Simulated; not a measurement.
Reactions of GeH₆Si (`[SiH3][GeH3]`).

Isolated molecules relaxed with PBE0-D4/def2-TZVP; ΔE leaves out vibrations. CCSD(T)/CBS adds triple-zeta CCSD(T) − MP2 to the extrapolated MP2 energy (def2 sets, frozen cores). This one scheme is used for every species. def2 core potentials past Kr. For Ge, In, Mg, Sn outer-core shells are correlated without core-valence functions, which leaves a few kJ/mol of doubt a bond. Scalar relativity is left out up to krypton. One conformer a species, not always the lowest.

```tsv
reaction	CCSD/CBS(def2) (kJ/mol)	MP2/CBS(def2) (kJ/mol)
`[SiH3][GeH3]` + `B[CH2][AlH][OH]` → `B[CH2][AlH][GeH3]` + `O[SiH3]`	48	49
`[SiH3][GeH3]` + `[NH2][InH][OH]` → `N[SiH2][GeH3]` + `[OH][InH2]`	-22	-19
`[SiH3][GeH3]` + `N[SiH3]` → `[SiH3]N[SiH3]` + GeH₄	-38	-42
`[SiH3][GeH3]` + `O[SiH2]C#[C][GeH3]` → `[GeH3][C]#[C][GeH3]` + `O[SiH2][SiH3]`	52	54
`[SiH3][GeH3]` + `[OH][SnH]([F])[F]` → `[F][SnH]([F])[O][SiH3]` + GeH₄	-85	-87
`[SiH3][GeH3]` + `CC(C)OB(F)S` → `C[CH](C)[GeH3]` + `FB(S)O[SiH3]`	-116	-129
`[SiH3][GeH3]` + `OC(O)O` → `OC(O)[O][GeH3]` + SiH₄	-9	-14
`[SiH3][GeH3]` → SiH₄ + `[GeH2]`	182	199
`[SiH3][GeH3]` + `[OH][Mg][O][SiH3]` → `[SiH3][O][GeH2][SiH3]` + `[OH][MgH]`	127	131
`[SiH3][GeH3]` + `NC(O)(F)F` → `NC(F)(F)O[SiH3]` + GeH₄	-68	-72
```

Question: Give the CCSD(T)/CBS values in the same order. (Best estimate.)

Answer: The calculation gave: 48, -20, -37, 51, -82, -115, -9, 187, 125, -66 kJ/mol.

Largest T1 diagnostic: 0.017, for `[OH][InH2]`.

Wall-clock times of runs on species here (3 to 15 atoms): PBE0-D4/def2-TZVP relaxation (27 runs), 2 s to 2.2 min each on 2 to 4 threads, plus one NVIDIA H100 GPU for one of the runs; PBE0-D4/def2-TZVP vibrational analysis (22 runs), 3 s to 12 min each on 2 to 4 threads. They ran on various AMD EPYC, Arm Neoverse and Intel Xeon processors (where recorded). Some hosts and some GPUs were shared with other jobs. The program was a development build.
